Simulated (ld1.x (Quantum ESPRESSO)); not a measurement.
Lu (Z = 71) ultrasoft: all-electron and pseudo phase curves

```
Element                 : Lu (Z = 71)
Generator               : ld1.x (Quantum ESPRESSO) 7.5
Type                    : ultrasoft
Functional              : PBE
Relativity              : fully relativistic
Frozen core             : [Kr] 4d10 5s2
Valence charge          : 23
Reference configuration : 4f14 5p6 5d1 6s1 6p0 (charge +1)
Partial waves           : 6s (bound): rcut 2.85, rcutus 3.25 bohr; 6s channel at -0.05 Ry: rcut 2.85, rcutus 3.25 bohr; 5p (bound): rcut 1.80, rcutus 2.20 bohr; 6p (bound, empty): rcut 1.80, rcutus 2.20 bohr; 5d (bound): rcut 2.05, rcutus 2.60 bohr; 5d channel at 1.2 Ry: rcut 2.05, rcutus 2.60 bohr; 4f (bound): rcut 0.95, rcutus 1.25 bohr; 4f channel at -0.75 Ry: rcut 0.95, rcutus 1.25 bohr
Local potential         : all-electron potential smoothed inside 2.75 bohr (lloc = -1)
Core correction         : a·sin(br)/r model core, default radius (core density twice the valence density)
Augmentation charge     : PSQ, radius 0.85 bohr
```

Open shells are filled in proportion to 2j + 1 (rel_dist='average').

The phase is arctan(r·u′/u) with u = r·R(r), unwrapped; energies in Ry, scanned from -5 to 5 Ry. A pole is an energy at which the radial function vanishes at the test radius. The pseudo phase is shifted by a multiple of π to meet the all-electron one at the reference energy, and phase errors are pseudo minus all-electron; the curves can meet again beyond the range given. Levels narrower than the energy grid can be missing from the lists of poles. n/a: not evaluated, since a narrow level or a reset projector energy made the automatic matching unsafe.

Problem. For each channel, where are the poles, and over which energies does the pseudopotential scatter like the atom?

Solution.

```json
{"channel": "s", "radius (bohr)": "3.56", "reference energy (Ry)": "-0.75", "poles, all-electron": "0.14, 4.88", "poles, pseudo": "0.14, 1.09, 4.77", "unbroken range about the reference energy with phases within 0.05 rad": "n/a", "phase error 1 Ry above the reference energy (rad)": "n/a"}
{"channel": "p1/2", "radius (bohr)": "3.56", "reference energy (Ry)": "-0.47", "poles, all-electron": "-3.17, 0.90", "poles, pseudo": "-3.17, 0.90", "unbroken range about the reference energy with phases within 0.05 rad": "below 2.6", "phase error 1 Ry above the reference energy (rad)": "-0.000"}
{"channel": "p3/2", "radius (bohr)": "3.56", "reference energy (Ry)": "-0.43", "poles, all-electron": "-2.66, 1.18", "poles, pseudo": "-2.66, 1.17", "unbroken range about the reference energy with phases within 0.05 rad": "below 3.0", "phase error 1 Ry above the reference energy (rad)": "-0.000"}
{"channel": "d3/2", "radius (bohr)": "3.56", "reference energy (Ry)": "-0.60", "poles, all-electron": "-0.34, 2.85", "poles, pseudo": "-0.34, 2.82", "unbroken range about the reference energy with phases within 0.05 rad": "below 4.4", "phase error 1 Ry above the reference energy (rad)": "-0.000"}
{"channel": "d5/2", "radius (bohr)": "3.56", "reference energy (Ry)": "-0.57", "poles, all-electron": "-0.29, 2.92", "poles, pseudo": "-0.29, 2.90", "unbroken range about the reference energy with phases within 0.05 rad": "below 4.5", "phase error 1 Ry above the reference energy (rad)": "-0.000"}
{"channel": "f5/2", "radius (bohr)": "3.56", "reference energy (Ry)": "-1.26", "poles, all-electron": "-1.25, 1.85", "poles, pseudo": "-1.25, 1.88", "unbroken range about the reference energy with phases within 0.05 rad": "below 3.0", "phase error 1 Ry above the reference energy (rad)": "+0.000"}
{"channel": "f7/2", "radius (bohr)": "3.56", "reference energy (Ry)": "-1.15", "poles, all-electron": "1.87", "poles, pseudo": "1.89", "unbroken range about the reference energy with phases within 0.05 rad": "n/a", "phase error 1 Ry above the reference energy (rad)": "n/a"}
```

Phases in the p1/2 channel:

| E (Ry) | all-electron | pseudo |
| --- | --- | --- |
| -5.00 | 1.432 | 1.432 |
| -4.48 | 1.422 | 1.422 |
| -3.96 | 1.409 | 1.409 |
| -3.44 | 1.386 | 1.386 |
| -2.92 | -1.753 | -1.753 |
| -2.40 | -1.789 | -1.789 |
| -1.88 | -1.837 | -1.837 |
| -1.36 | -1.929 | -1.929 |
| -0.84 | -2.197 | -2.197 |
| -0.32 | -3.660 | -3.660 |
| 0.20 | -4.497 | -4.497 |
| 0.72 | -4.676 | -4.677 |
| 1.24 | -4.768 | -4.769 |
| 1.76 | -4.850 | -4.853 |
| 2.28 | -4.976 | -4.988 |
| 2.80 | -5.375 | -5.476 |
| 3.32 | -7.096 | -7.248 |
| 3.84 | -7.599 | -7.639 |
| 4.36 | -7.727 | -7.750 |
| 4.88 | -7.788 | -7.808 |

Run time: the run behind this needed 3.1 s of wall time on one thread (processor not recorded).
